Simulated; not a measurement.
Q: Charge is removed step by step from the 2p down level of neutral sulfur, starting from [He] 2s2 2p(up 3, down 3) 3s2 3p4. Level of theory: scalar-relativistic Kohn-Sham, LDA (Slater exchange, Perdew-Wang correlation), spin-polarised, spherical densities, point nucleus; open shells are filled with parallel spins first (a radial shooting solver on a logarithmic mesh with Libxc functionals). At the starting occupation the eigenvalue is -156.14 eV. Estimate the energy to remove one whole electron from this level, the eigenvalue at the end, and how far E(n) bends from a straight line.

A: Delta-SCF 172.23 eV; final eigenvalue -189.00 eV; the deviation from the straight line is -4.110 eV at 0.5 electron removed, the largest on the grid computed. Slater's transition state (half an electron removed) gives 172.11 eV. Integrating minus the eigenvalue over the occupation (Janak's theorem) gives 172.26 eV. In this scalar-relativistic scheme the density is built from large components alone, so the theorem holds only approximately. The mean slope of the eigenvalue, de/dn, is 32.9 eV per electron.

Run times: 5 timed runs behind this took 0.1 s of wall time each, on one thread (processor not recorded).
